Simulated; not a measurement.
`[CH3][Al-]1([Cl])[O]C=CC=[O+]1` + `O[SiH3]` → `[CH3][Al]([Cl])[O][SiH3]` + `O=C/C=C\O` at 298.15 K and 1 bar (ligand exchange at the Al–O bond).

Calculated with an electronic-structure code (gas phase, PBE0-D4/def2-TZVP geometries, no zero-point term in ΔE). CBS: MP2 limit from def2 TZ/QZ plus the TZ coupled-cluster correction, frozen cores. One conformer a species, not always the lowest.

```tsv
species	CCSD(T)/CBS energy (Eh)	H − E (kJ/mol)	S (J/(mol·K))
`[CH3][Al-]1([Cl])[O]C=CC=[O+]1`	-1008.12664	281.0	406.6
`O[SiH3]`	-366.69042	113.5	257.8
`[CH3][Al]([Cl])[O][SiH3]`	-1107.89593	202.6	426.7
`O=C/C=C\O`	-266.88308	192.4	289.0
```

H − E and S are ideal-gas, rigid-rotor, harmonic terms from PBE0-D4/def2-TZVP, for one conformer and one mirror image of each species. 1 Eh = 2625.50 kJ/mol, R = 8.31446 J/(mol·K).

By hand: ΔE, ΔH, ΔS and ΔG.

ΔE = (-1107.89593) + (-266.88308) − (-1008.12664) − (-366.69042) = 0.03805 Eh = 99.9 kJ/mol. Δ(H − E) = 202.6 + 192.4 − 281.0 − 113.5 = 0.5, so ΔH = 100.4 kJ/mol. ΔS = 426.7 + 289.0 − 406.6 − 257.8 = 51.3 J/(mol·K). ΔG = 100.4 − 298.15 × (51.3)/1000 = 85.1 kJ/mol.

By hand: the equilibrium constant, and the temperature at which ΔG would vanish if ΔH and ΔS stayed fixed.

log₁₀ K = −ΔG/(RT ln 10) = -14.9. ΔG = 0 at ΔH/ΔS = 1957 K.

ΔH outweighs TΔS. A doubt of 5 kJ/mol in ΔE shifts log₁₀ K by 0.9 here. Other conformers and mirror images would add mixing entropy, several J/(mol·K) or more a flexible species. Modes under 60 cm⁻¹, often nearly free rotors, make the harmonic entropy too high. These are equilibria of isolated gas molecules and say nothing of rates. Largest T1 diagnostic: 0.018 (customary marks: 0.02 for closed shells, 0.045 for open ones).

Wall-clock times of runs on species here (6 to 14 atoms): PBE0-D4/def2-TZVP relaxation (4 runs), 6 s to 2.9 min each on 2 to 4 threads, plus one NVIDIA H100 GPU for one of the runs; PBE0-D4/def2-TZVP vibrational analysis (4 runs), 22 s to 3.7 min each on 2 to 4 threads, plus one NVIDIA H100 GPU for one of the runs. The processor was AMD EPYC 7R13 (where recorded). Some hosts and some GPUs were shared with other jobs. The program was a development build.
